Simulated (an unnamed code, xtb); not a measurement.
System: silicon dioxide molecule, SiO2, charge 0, multiplicity 1. SMILES: O=[Si]=O

Atoms: O1, Si2, O3. Bonds: O1-Si2, Si2-O3.

Optimised bond lengths (Å) and angles (degrees) at several levels: GFN-FF with xtb; GFN1-xTB with xtb; GFN2-xTB with xtb; HF/def2-TZVP with the unnamed code; r2SCAN/def2-TZVP with the unnamed code; wB97X-V/def2-TZVP with the unnamed code; MP2/def2-TZVP with the unnamed code.

| coordinate | GFN-FF | GFN1-xTB | GFN2-xTB | HF/def2-TZVP | r2SCAN/def2-TZVP | wB97X-V/def2-TZVP | MP2/def2-TZVP |
|---|---|---|---|---|---|---|---|
| O1-Si2 | 1.512 | 1.491 | 1.491 | 1.475 | 1.513 | 1.505 | 1.524 |
| Si2-O3 | 1.512 | 1.491 | 1.491 | 1.475 | 1.513 | 1.505 | 1.524 |
| O1-Si2-O3 | 180.0 | 180.0 | 180.0 | 180.0 | 180.0 | 180.0 | 180.0 |
